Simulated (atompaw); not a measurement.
**What one change does to a pseudopotential (At (Z = 85), PAW (atompaw))**

At (Z = 85), PAW, made with atompaw 4.2.0.5 (LDA (PW92), scalar-relativistic). Core [Xe] 4f14, reference 5d10 6s2 6p5. Waves: 6s (bound): rc 2.30 bohr; 6s channel at 2.65 Ry: rc 2.30 bohr; 6p (bound): rc 2.30 bohr; 6p channel at 0.45 Ry: rc 2.30 bohr; 5d (bound): rc 2.30 bohr; 5d channel at 2.25 Ry: rc 2.30 bohr. Local part: bessel scheme, radius 1.65 bohr. Core correction: smooth core density matched at 1.85 bohr. Augmentation charge: sinc compensation charge, radius 1.90 bohr; PAW radius 2.30 bohr; waves and projectors: custom polynom vanderbiltortho.

All-electron outer shells of the reference configuration (LDA (PW92), scalar-relativistic, ld1.x):

```csv
shell,level (eV),outermost node (bohr),outermost maximum (bohr)
5s,-186.73,0.43,0.74
5p,-116.91,0.46,0.81
5d,-39.74,0.49,0.97
6s,-19.66,0.93,1.70
6p,-6.85,1.07,2.16
```

Change: wave 5d (bound): rc 2.30 bohr becomes 5d (bound): rc 1.42 bohr.

Cutoffs: the cutoffs (Ry, on a coarse ladder) from which the occupation-weighted sum of valence levels, in a spherical-Bessel basis at the reference potential, stays within 10 and 1 mRy of its value at 400 Ry; they do not see the model core or the augmentation charge, which bear on the density cutoff.

What does the change do?

The potential gets harder (30 Ry and 50 Ry → 80 Ry and 140 Ry); neither file shows a bound ghost.

| quantity | base | changed |
| --- | --- | --- |
| cutoff, loose | 30 Ry | 80 Ry |
| cutoff, tight | 50 Ry | 140 Ry |
| loose cutoff by channel (10 mRy a level) | s 6 Ry, p 6 Ry, d 18 Ry | s 6 Ry, p 6 Ry, d 45 Ry |
| bound ghosts | none | none |
| s: phases at 2.31 bohr within 0.05 rad from the reference energy up to (Ry; the scan ends near 5) | 3.6 | 3.6 |
| p: phases at 2.31 bohr within 0.05 rad from the reference energy up to (Ry; the scan ends near 5) | 3.7 | 3.7 |
| d: phases at 2.31 bohr within 0.05 rad from the reference energy up to (Ry; the scan ends near 5) | to the end of the scan | to the end of the scan |
| lowest overlap eigenvalue by channel | s 0.04, p 0.26, d 0.85 | s 0.04, p 0.26, d 0.55 |

 The cutoffs see the waves, projectors and local potential, not the compensation charge or the core.

Run times: of two timed runs behind this, the shorter needed 6 s of wall time and the longer 6.1 s, on one thread (processor not recorded).
